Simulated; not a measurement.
**Nudged elastic band run: BrCl$_{2}$FH$_{2}$OTi**

Input:

```yaml
crystal:
  periodic: [false, false, false]
  atoms:
    - { symbol: Ti, position_ang: [-0.239855, 0.214184, -0.230888] }
    - { symbol: O, position_ang: [-0.004849, -0.441048, 1.419577] }
    - { symbol: H, position_ang: [-0.442484, -0.193967, 2.2573] }
    - { symbol: Cl, position_ang: [1.713945, 0.585764, -1.146999] }
    - { symbol: F, position_ang: [-1.134785, 1.699228, -0.101501] }
    - { symbol: Cl, position_ang: [-1.399752, -1.210157, -1.425663] }
    - { symbol: Br, position_ang: [1.89947, -2.864572, 2.833379] }
    - { symbol: H, position_ang: [1.15981, -1.858834, 2.094693] }
basis:
  gaussian: { orbitals: def2-SVP }
hamiltonian:
  xc: pbe
neb:
  order_check: false
  images: 7
  f_tol: 0.05
  max_iterations: 60
  final_atoms:
    - { symbol: Ti, position_ang: [0.54851817, -0.13475619, 0.0933845] }
    - { symbol: O, position_ang: [-0.62165553, -0.65657485, 2.00476913] }
    - { symbol: H, position_ang: [-1.34519803, -1.2452268, 1.70326452] }
    - { symbol: Cl, position_ang: [1.68416656, 0.22624035, -1.75043951] }
    - { symbol: F, position_ang: [0.24443404, 1.4959277, 0.60292357] }
    - { symbol: Cl, position_ang: [-1.19600435, -1.21745325, -0.79884655] }
    - { symbol: Br, position_ang: [2.26839838, -1.31953694, 1.29454654] }
    - { symbol: H, position_ang: [-0.03115924, -1.21802203, 2.5502958] }
  initial_path:
    images:
      - { positions_ang: [[-0.239855, 0.214184, -0.230888], [-0.004849, -0.441048, 1.419577], [-0.442484, -0.193967, 2.2573], [1.713945, 0.585764, -1.146999], [-1.134785, 1.699228, -0.101501], [-1.399752, -1.210157, -1.425663], [1.89947, -2.864572, 2.833379], [1.15981, -1.858834, 2.094693]] }
      - { positions_ang: [[-0.1840261, 0.17231584, -0.16298124], [0.00056898, -0.35937994, 1.64087534], [-0.55290872, -0.2531748, 2.35135562], [1.83704861, 0.47227179, -1.05456024], [-1.07737787, 1.6664586, -0.1883562], [-1.33007286, -1.3677851, -1.28638577], [1.80235276, -2.71108465, 2.31399478], [1.05591519, -1.68902374, 2.08595571]] }
      - { positions_ang: [[-0.12819719, 0.13044767, -0.09507448], [0.00598697, -0.27771188, 1.86217369], [-0.66333345, -0.31238261, 2.44541124], [1.96015222, 0.35877958, -0.96212148], [-1.01997074, 1.6336892, -0.2752114], [-1.26039372, -1.52541319, -1.14710855], [1.70523552, -2.55759729, 1.79461057], [0.95202039, -1.51921347, 2.07721842]] }
      - { positions_ang: [[-0.07236829, 0.08857951, -0.02716772], [0.01140495, -0.19604382, 2.08347203], [-0.77375817, -0.37159041, 2.53946686], [2.08325583, 0.24528737, -0.86968273], [-0.96256361, 1.60091979, -0.3620666], [-1.19071459, -1.68304129, -1.00783132], [1.60811828, -2.40410994, 1.27522635], [0.84812558, -1.34940321, 2.06848113]] }
      - { positions_ang: [[-0.01653938, 0.04671134, 0.04073903], [0.01682294, -0.11437576, 2.30477037], [-0.88418289, -0.43079821, 2.63352248], [2.20635945, 0.13179515, -0.77724397], [-0.90515648, 1.56815039, -0.44892179], [-1.12103545, -1.84066938, -0.8685541], [1.51100105, -2.25062259, 0.75584214], [0.74423078, -1.17959294, 2.05974383]] }
      - { positions_ang: [[0.124725, 0.00134446, 0.0539004], [-0.14279668, -0.24992554, 2.22977006], [-0.99943668, -0.63440536, 2.40095799], [2.07581122, 0.15540645, -1.02054285], [-0.61775885, 1.55009472, -0.18596045], [-1.13977767, -1.68486535, -0.85112721], [1.70035038, -2.01785117, 0.89051824], [0.55038327, -1.18920022, 2.18238182]] }
      - { positions_ang: [[0.26598939, -0.04402242, 0.06706177], [-0.3024163, -0.38547531, 2.15476975], [-1.11469046, -0.8380125, 2.1683935], [1.945263, 0.17901775, -1.26384174], [-0.33036122, 1.53203905, 0.07700089], [-1.1585199, -1.52906131, -0.83370033], [1.88969971, -1.78507976, 1.02519434], [0.35653577, -1.19880749, 2.30501982]] }
      - { positions_ang: [[0.40725378, -0.08938931, 0.08022313], [-0.46203591, -0.52102508, 2.07976944], [-1.22994425, -1.04161965, 1.93582901], [1.81471478, 0.20262905, -1.50714062], [-0.04296359, 1.51398338, 0.33996223], [-1.17726212, -1.37325728, -0.81627344], [2.07904905, -1.55230835, 1.15987044], [0.16268827, -1.20841476, 2.42765781]] }
      - { positions_ang: [[0.54851817, -0.13475619, 0.0933845], [-0.62165553, -0.65657485, 2.00476913], [-1.34519803, -1.2452268, 1.70326452], [1.68416656, 0.22624035, -1.75043951], [0.24443404, 1.4959277, 0.60292357], [-1.19600435, -1.21745325, -0.79884655], [2.26839838, -1.31953694, 1.29454654], [-0.03115924, -1.21802203, 2.5502958]] }
```

Command:

```bash
$ dft run input.yaml --threads 4 --pin off --max-ram 5120MiB --backend cpu --events-out ev --progress --plain --runs-dir out
```

Output, in part (warnings, iteration lines, the closing report on the highest movable image, with atoms numbered from 0):

```
NEB end point (image 0): max|allowed force component| = 7.468e-3 eV/Å (the criterion of neb.relax_end_points is 1.000e-2)
NEB end point (image 8): max|allowed force component| = 6.566e-3 eV/Å (the criterion of neb.relax_end_points is 1.000e-2)
NEB iter   1: max|band force component| = 6.611e0 eV/Å  barrier→ = 2.3145 eV  barrier← = 2.7719 eV  Δτ_max = 0.2000 Å  (743 SCF iters)
NEB iter   2: max|band force component| = 1.742e0 eV/Å  barrier→ = 1.1828 eV  barrier← = 1.6403 eV  Δτ_max = 0.2000 Å  (271 SCF iters)
NEB iter   3: max|band force component| = 1.200e0 eV/Å  barrier→ = 0.5338 eV  barrier← = 0.9913 eV  Δτ_max = 0.1988 Å  (253 SCF iters)
NEB iter   4: max|band force component| = 5.968e-1 eV/Å  barrier→ = 0.3048 eV  barrier← = 0.7623 eV  Δτ_max = 0.2000 Å  (249 SCF iters)
NEB iter   5: max|band force component| = 2.106e0 eV/Å  barrier→ = 0.2516 eV  barrier← = 0.7090 eV  Δτ_max = 0.0992 Å  (242 SCF iters)
NEB iter   6: max|band force component| = 8.861e-1 eV/Å  barrier→ = 0.2206 eV  barrier← = 0.6780 eV  Δτ_max = 0.1934 Å  (234 SCF iters)
NEB iter   7: max|band force component| = 1.499e0 eV/Å  barrier→ = 0.2129 eV  barrier← = 0.6704 eV  Δτ_max = 0.0991 Å  (230 SCF iters)
NEB iter   8: max|band force component| = 3.188e-1 eV/Å  barrier→ = 0.2099 eV  barrier← = 0.6673 eV  CI = image 3  Δτ_max = 0.1999 Å  (230 SCF iters)
NEB iter   9: max|band force component| = 5.002e-1 eV/Å  barrier→ = 0.3104 eV  barrier← = 0.7678 eV  CI = image 3  Δτ_max = 0.1001 Å  (235 SCF iters)
NEB iter  10: max|band force component| = 3.086e-1 eV/Å  barrier→ = 0.2921 eV  barrier← = 0.7495 eV  CI = image 3  Δτ_max = 0.1004 Å  (231 SCF iters)
NEB iter  11: max|band force component| = 3.542e-1 eV/Å  barrier→ = 0.3217 eV  barrier← = 0.7792 eV  CI = image 3  Δτ_max = 0.0501 Å  (235 SCF iters)
NEB iter  12: max|band force component| = 1.397e-1 eV/Å  barrier→ = 0.3140 eV  barrier← = 0.7715 eV  CI = image 3  Δτ_max = 0.0994 Å  (227 SCF iters)
NEB iter  13: max|band force component| = 1.220e-1 eV/Å  barrier→ = 0.3045 eV  barrier← = 0.7619 eV  CI = image 3  Δτ_max = 0.0849 Å  (230 SCF iters)
NEB iter  14: max|band force component| = 7.267e-2 eV/Å  barrier→ = 0.2999 eV  barrier← = 0.7574 eV  CI = image 3  Δτ_max = 0.0424 Å  (229 SCF iters)
NEB iter  15: max|band force component| = 1.811e-1 eV/Å  barrier→ = 0.2980 eV  barrier← = 0.7554 eV  CI = image 3  Δτ_max = 0.0212 Å  (225 SCF iters)
NEB iter  16: max|band force component| = 6.891e-2 eV/Å  barrier→ = 0.2970 eV  barrier← = 0.7545 eV  CI = image 3  Δτ_max = 0.0370 Å  (226 SCF iters)
NEB iter  17: max|band force component| = 4.178e-2 eV/Å  barrier→ = 0.2959 eV  barrier← = 0.7533 eV  CI = image 3  Δτ_max = 0.0271 Å  (223 SCF iters)
NEB iter  18: max|band force component| = 3.954e-2 eV/Å  barrier→ = 0.2951 eV  barrier← = 0.7526 eV  CI = image 3  Δτ_max = 0.0000 Å  (238 SCF iters)
Total energy: -122956.47082984 eV, -4518.5669601071 hartree
Atom 0 at     0.078496    -0.198108     0.038577 Å, force     0.012673    -0.003779     0.013769 eV/Å
Atom 1 at    -0.023326    -0.273816     1.945312 Å, force    -0.026095     0.008409    -0.029198 eV/Å
Atom 2 at    -0.669379     0.187374     2.516109 Å, force     0.014979    -0.006553     0.019284 eV/Å
Atom 3 at     1.926581     0.479596    -0.910917 Å, force    -0.002049    -0.000570    -0.000959 eV/Å
Atom 4 at    -0.941925     1.212057    -0.021555 Å, force    -0.001206    -0.000745    -0.003751 eV/Å
Atom 5 at    -1.043045    -1.628263    -1.177264 Å, force     0.000028     0.002204     0.000682 eV/Å
Atom 6 at     1.547346    -2.456213     1.234773 Å, force     0.006407    -0.006996    -0.002974 eV/Å
Atom 7 at     0.676753    -1.392029     2.074863 Å, force    -0.004737     0.008029     0.003147 eV/Å
Dipole moment:    -0.325884     0.267055     0.461489 e Å
```

The run converged. The band force fell under the threshold earlier too, but the program's further tests of the path sent the band on. A vibrational analysis at the climbing image gives one clearly imaginary mode, 509i cm⁻¹: a first-order saddle point. The orbitals stay closed-shell, which can raise the energy where a bond breaks towards radicals; this wasn't checked here.

Final band (atoms are numbered from 1 in the order of the input):

| image | path coordinate (Å) | energy (eV) | Br7–H8 (Å) | Ti1–Br7 (Å) | O2–H8 (Å) |
| --- | --- | --- | --- | --- | --- |
| 0 | 0.00 | 0.000 | 1.45 | 4.84 | 1.96 |
| 1 | 0.89 | 0.009 | 1.45 | 4.46 | 1.95 |
| 2 | 1.77 | 0.052 | 1.45 | 3.77 | 1.88 |
| 3 | 2.66 | 0.295 | 1.61 | 2.95 | 1.33 |
| 4 | 3.50 | -0.233 | 2.28 | 2.53 | 0.99 |
| 5 | 4.34 | -0.263 | 2.63 | 2.46 | 0.98 |
| 6 | 5.19 | -0.325 | 2.76 | 2.43 | 0.98 |
| 7 | 6.03 | -0.413 | 2.75 | 2.41 | 0.98 |
| 8 | 6.87 | -0.457 | 2.62 | 2.41 | 0.98 |

Time of the run: 4.6 min on 4 threads of Arm Neoverse V2, with other jobs on the host, peak memory 0.25 GiB.
